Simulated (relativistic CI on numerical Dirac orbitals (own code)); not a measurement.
Radial Dirac CI calculation of U I: levels, rates and radial parameters.

Command:

```sh
python run_levels.py task.json out
```

Input:

```
atom U  Z=92  charge=0  electrons=92
nucleus A=238  rms_radius_fm=5.8571
hamiltonian dirac-coulomb  breit=on  qed=on  c_scale=1
orbitals kli  potential=per-configuration
slater_scale 0.85
correlation p86
mixing on
configurations
  [Rn] 5f3 6d 7s2
  [Rn] 5f2 6d2 7s2
  [Rn] 5f3 7s2 7p
  [Rn] 5f2 6d3 7s
  [Rn] 5f3 6d 7s 7p
  [Rn] 5f3 6d2 7s
  [Rn] 5f3 6d3
  [Rn] 5f 6d3 7s2
  [Rn] 5f4 7s2
  [Rn] 5f2 6d2 7s 7p
  [Rn] 5f2 6d 7s2 7p
  [Rn] 5f3 6f 7s2
  [Rn] 5f3 7s2 8p
  [Rn] 5f 6d 7s2 7p 8s
  [Rn] 5f2 6d 7s 7p2
  [Rn] 5f2 6d 7s2 7d
  [Rn] 5f 6d2 6f 7s2
  [Rn] 5f4 7s 8s
  [Rn] 5f2 7s2 8s2
  [Rn] 5f 6d 7s2 8s2
end
```

Hardware: one thread of Neoverse-V1, on a shared host. Rates were computed among at most 200 levels.

How large is the problem, and how long does it take?

27893 determinants at the lowest M give 27893 levels; 224 SCF iterations in all; about 180 s of CPU and 2.3 GiB at the peak.
